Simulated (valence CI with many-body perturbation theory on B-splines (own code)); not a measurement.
E1 transitions of Es LXXXVI

Method: valence CI with perturbative core correlation (CI+MBPT): four valence electrons over a frozen Dirac-Fock core [Ne], radial functions for each j: 11 s, 11 p, 10 d, 8 f, 5 g, 2 h, with the one-electron correlation potential Σ1, the two-electron term Σ2, the three-electron term Σ3, Breit, model QED; selected CI, second order for the rest, scaled by the run's own slope (own B-spline code, finite nucleus).

No measured spectrum was set against this ion. As an estimate, large intervals hold to a few tenths of a per cent, small ones and those within an open d or f shell to about a per cent. Among the levels kept, up to 610 cm⁻¹ of a level comes from second order outside the variational space, and about a tenth of that is noise between levels of different J, which matters for small intervals.

Lines 1 to 50 of 539 in falling wavelength, among levels below 5732.2 eV, chosen from the strongest by gf and those to the six lowest levels. Wavelengths and rates use the calculated energies. Electric multipoles are in the length gauge with retardation, E1 and E2 with the static RPA response of the core. Weak lines are less certain than strong ones. Lines between different terms over intervals too small for the method are left out, as are lines whose strength nearly cancels. Where a level lies close to another of its J and parity, the split of strength between their lines is uncertain.

Levels are named by their leading jj configuration (3d3/2^4 stands for four electrons in 3d with j = 3/2), which in mixed levels can hold well under half, so a name can repeat and another be missing. Letters in brackets count levels of one name in rising energy.

```csv
λ vac (Å),Upper,Lower,A (s⁻¹),log gf,Branch %
55.35,(3s 3p1/2 3d3/2 3d5/2) J=5,(3s^2 3d3/2 3d5/2) J=4,2.44e+10,-0.91,1.8
53.19,(3s 3p1/2 3p3/2 3d3/2) J=4,(3s^2 3p3/2 3d3/2) J=3,2.30e+10,-1.06,16.2
48.90,(3p1/2^2 3d3/2 3d5/2) J=4,(3s 3p1/2 3d3/2 3d5/2) J=3 [e],2.56e+10,-1.08,1.6
47.22,(3s 3p1/2 3d5/2^2) J=5,(3s^2 3d5/2^2) J=4,5.96e+10,-0.66,2.5
47.15,(3s 3p1/2 3p3/2 3d5/2) J=5,(3s^2 3p3/2 3d5/2) J=4,4.61e+10,-0.77,96.8
46.75,(3s 3p1/2 3p3/2^2) J=3,(3s^2 3p3/2^2) J=2,3.66e+10,-1.08,0.7
46.51,(3s 3p1/2^2 3p3/2) J=2,(3s^2 3p1/2 3p3/2) J=2,2.86e+10,-1.33,42.5
46.31,(3s 3p1/2 3d5/2^2) J=3 [a],(3s^2 3d5/2^2) J=2,5.49e+10,-0.91,1.9
46.09,(3s 3p1/2 3p3/2 3d5/2) J=4 [c],(3s^2 3p3/2 3d5/2) J=3,3.35e+10,-1.02,0.3
45.44,(3s 3p1/2 3d3/2 3d5/2) J=4 [c],(3s^2 3d3/2 3d5/2) J=4,2.87e+10,-1.10,0.1
45.42,(3s 3p1/2 3p3/2 3d5/2) J=3 [b],(3s^2 3p3/2 3d5/2) J=2,4.56e+10,-1.01,0.9
44.97,(3s 3p1/2^2 3d5/2) J=3,(3s^2 3p1/2 3d5/2) J=3,3.99e+10,-1.07,3.1
44.89,(3s 3p1/2 3p3/2 3d3/2) J=3 [c],(3s^2 3p3/2 3d3/2) J=3,5.04e+10,-0.97,0.1
44.49,(3s 3p1/2^2 3p3/2) J=2,(3s^2 3p1/2 3p3/2) J=1,3.86e+10,-1.24,57.4
44.38,(3s 3p1/2^2 3d5/2) J=3,(3s^2 3p1/2 3d5/2) J=2,6.24e+10,-0.89,4.8
44.02,(3s 3p1/2 3d5/2^2) J=2 [b],(3s^2 3d5/2^2) J=2,5.95e+10,-1.06,1.6
43.63,(3s 3p1/2 3d3/2 3d5/2) J=3 [c],(3s 3p1/2 3p3/2 3d5/2) J=3 [d],4.46e+10,-1.05,1.0
43.50,(3s 3p1/2 3d3/2 3d5/2) J=3 [b],(3s 3p1/2 3p3/2 3d5/2) J=2 [c],5.04e+10,-1.00,1.0
43.46,(3s 3p1/2 3d3/2 3d5/2) J=4 [a],(3s 3p1/2 3p3/2 3d5/2) J=3 [c],3.39e+10,-1.06,1.1
43.37,(3s 3p1/2^2 3d3/2) J=1,(3s^2 3p1/2 3d3/2) J=2,7.81e+10,-1.18,62.0
43.28,(3s 3p1/2 3d5/2^2) J=4 [b],(3s^2 3d5/2^2) J=4,4.90e+10,-0.91,1.7
43.16,(3p1/2 3p3/2^2 3d3/2) J=4,(3s 3p3/2^2 3d3/2) J=4,3.82e+10,-1.02,0.1
42.83,(3s 3p1/2 3d3/2 3d5/2) J=3 [e],(3s^2 3d3/2 3d5/2) J=4,4.59e+10,-1.05,0.1
42.82,(3s 3p1/2 3d5/2^2) J=3 [b],(3s^2 3d5/2^2) J=4,6.34e+10,-0.91,1.5
42.64,(3p1/2^2 3d5/2^2) J=4,(3s 3p1/2 3d5/2^2) J=3 [b],9.13e+10,-0.65,3.6
42.49,(3s 3p1/2 3p3/2 3d5/2) J=3 [d],(3s^2 3p3/2 3d5/2) J=3,4.77e+10,-1.04,0.2
42.31,(3p1/2 3p3/2^2 3d3/2) J=3,(3s 3p3/2^2 3d3/2) J=3 [a],4.50e+10,-1.07,0.1
42.19,(3p1/2^2 3d5/2^2) J=4,(3s 3p1/2 3d5/2^2) J=4 [b],7.66e+10,-0.73,3.0
42.17,(3s 3p1/2 3p3/2^2) J=2 [b],(3s^2 3p3/2^2) J=2,5.73e+10,-1.12,0.4
42.16,(3s 3p1/2^2 3d3/2) J=1,(3s 3p1/2^2 3p3/2) J=1,3.21e+10,-1.59,25.5
41.74,(3s 3p1/2^2 3d5/2) J=2,(3s^2 3p1/2 3d5/2) J=3,8.96e+10,-0.93,6.5
41.69,(3s 3p1/2^2 3d3/2) J=2,(3s^2 3p1/2 3d3/2) J=2,6.70e+10,-1.06,53.0
41.68,(3p1/2^2 3d5/2^2) J=2,(3s 3p1/2 3d5/2^2) J=1 [a],6.50e+10,-1.07,2.3
41.56,(3s 3p1/2^2 3p3/2) J=1,(3s^2 3p1/2 3p3/2) J=2,8.54e+10,-1.18,1.4
41.55,(3p1/2^2 3d3/2 3d5/2) J=3,(3s 3p1/2 3d3/2 3d5/2) J=3 [c],9.44e+10,-0.77,6.4
41.50,(3p1/2^2 3p3/2 3d3/2) J=3,(3s 3p1/2 3p3/2 3d3/2) J=3 [c],5.06e+10,-1.04,0.1
41.47,(3p1/2^2 3d5/2^2) J=2,(3s 3p1/2 3d5/2^2) J=2 [b],1.04e+11,-0.87,3.6
41.21,(3p1/2^2 3p3/2 3d3/2) J=2,(3s 3p1/2 3p3/2 3d3/2) J=2 [b],6.26e+10,-1.10,0.4
40.88,(3p1/2^2 3p3/2 3d5/2) J=2,(3s 3p1/2 3p3/2 3d5/2) J=2 [b],6.10e+10,-1.12,0.6
40.76,(3p1/2^2 3d3/2 3d5/2) J=2,(3s 3p1/2 3d3/2 3d5/2) J=2 [b],6.55e+10,-1.09,4.2
40.58,(3s 3p1/2^2 3d3/2) J=2,(3s 3p1/2^2 3p3/2) J=1,2.37e+10,-1.53,18.8
40.50,(3p1/2^2 3d5/2^2) J=0,(3s 3p1/2 3d5/2^2) J=1 [b],3.49e+11,-1.07,10.3
40.45,(3s^2 3p1/2 3d3/2) J=2,(3s^2 3p1/2 3p3/2) J=2,2.52e+10,-1.51,99.7
40.15,(3s 3p1/2 3p3/2 3d5/2) J=3 [c],(3s^2 3p3/2 3d5/2) J=4,6.89e+10,-0.93,0.3
39.93,(3s 3p1/2^2 3p3/2) J=1,(3s^2 3p1/2 3p3/2) J=1,3.57e+10,-1.59,0.6
39.72,(3s 3p1/2 3p3/2 3d5/2) J=4 [c],(3s^2 3p3/2 3d5/2) J=4,3.79e+10,-1.09,0.3
39.62,(3p1/2^2 3d5/2^2) J=2,(3s 3p1/2 3d5/2^2) J=3 [a],1.52e+11,-0.75,5.3
39.62,(3p1/2 3p3/2^2 3d3/2) J=2 [b],(3s 3p3/2^2 3d3/2) J=3 [a],8.18e+10,-1.02,0.1
39.54,(3p1/2^2 3d3/2 3d5/2) J=3,(3p1/2^2 3p3/2 3d5/2) J=2,5.08e+10,-1.08,3.5
39.50,(3p1/2^2 3d3/2 3d5/2) J=4,(3s 3p1/2 3d3/2 3d5/2) J=4 [b],6.72e+10,-0.85,4.3
```

Problem. How does gf follow from A for the line at 44.89 Å?

Solution. gf = 1.4992 × (2J+1)_upper × A / σ², with σ = 2227649 cm⁻¹ and 2J+1 = 7: gf = 0.107.

Run time: the calculation behind this needed 1.8 min (wall time) on one thread of Arm Neoverse V1. The host was shared, so the time is rough.
